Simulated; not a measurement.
Input (r2SCANh/def2-TZVPD):

Input:
```yaml
crystal:
  periodic: [false, false, false]
  atoms:
    - {symbol: Hg, position_ang: [-0.00000000, -0.00000000, -1.35891405]}
    - {symbol: Hg, position_ang: [0.00000000, 0.00000000, 1.35891405]}
basis:
  gaussian:
    orbitals: def2-TZVPD
hamiltonian:
  xc: {name: r2SCANh}
total_charge: 2
output: {forces: true}
```

Output:

```
Functional definition: r2SCANh
integrals: 0.03 GiB planned
780 factors; their error is unknown
mean field: 0.29 GiB planned
mean field evaluation 1: about -8332.6448 eV, gradient 3.0e1 eV
mean field evaluation 2: about -8332.1861 eV, gradient 3.5e1 eV
mean field evaluation 4: about -8333.8783 eV, gradient 4.4e-1 eV
mean field evaluation 8: about -8333.8952 eV, gradient 8.0e-4 eV
mean field -8333.89522677 eV, -306.2650006667 hartree, gradient 2.9e-5 eV, S^2 0.000000; 0 other end points of the search recorded, 0 dependent functions left out
the calculation of the forces begins
reference -8333.89524016 eV, -306.2650011589 hartree; 19, 19 occupied and 73, 73 virtual orbitals, 780 factors
Total energy: -8333.89524016 eV, -306.2650011589 hartree
Atom 0 at    -0.000000    -0.000000    -1.358914 Å, force     0.000000    -0.000000     0.366019 eV/Å
Atom 1 at     0.000000     0.000000     1.358914 Å, force    -0.000000     0.000000    -0.366019 eV/Å
Dipole moment:     0.000000    -0.000000    -0.000000 e Å
```
